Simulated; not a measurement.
Reaction (ligand exchange at the Al–C bond): `[CH3][AlH][CH2]S` + `[SiH3]S` → `[CH3][AlH][S][SiH3]` + CH₃SH

Program: an electronic-structure code. Geometries: PBE0-D4/def2-TZVP. ΔE: electronic, gas phase. CCSD(T)/CBS is the MP2 limit (def2-TZVPP, def2-QZVPP) plus CCSD(T) − MP2 in def2-TZVPP, frozen cores. This one scheme is used for every species. Functionals use def2-TZVPP. One conformer a species, not always the lowest. Close contacts that the SMILES don't draw, and that count in the energies: S···Al 2.50 Å in `[CH3][AlH][CH2]S`.

CCSD(T)/CBS gives -112.5 kJ/mol.

Another level gave -128.2 kJ/mol. Which?
A. HF/def2-TZVPP
B. PBE/def2-TZVPP
C. ωB97X-V/def2-TZVPP
D. r2SCAN/def2-TZVPP

A. HF/def2-TZVPP -128.2, r2SCAN -106.7, ωB97X-V -111.1, PBE -102.6 kJ/mol.

Largest T1 diagnostic among the species: 0.011.

From PBE to PBE0 (25 % exact exchange), in def2-TZVPP and without D4, ΔE moves by −5.4 kJ/mol. In def2-TZVPP, CCSD(T) changes the Hartree–Fock value by +18.2 kJ/mol (the triples alone add +2.4 kJ/mol) and MP2 changes it by +15.2 kJ/mol.

CCSD(T)/CBS has its own doubt, a few kJ/mol and more with outer-core shells, so smaller differences from it don't rank the levels.

Wall times of runs on species here (6 to 11 atoms): PBE0-D4/def2-TZVPP single point (4 runs), 0.35 to 5 s each; CCSD(T)/def2-TZVPP single point (4 runs), 1.4 s to 8 min each. They ran on 2 to 4 threads of various Arm Neoverse and Intel Xeon processors (where recorded). Some hosts were shared, and the program was a development build.
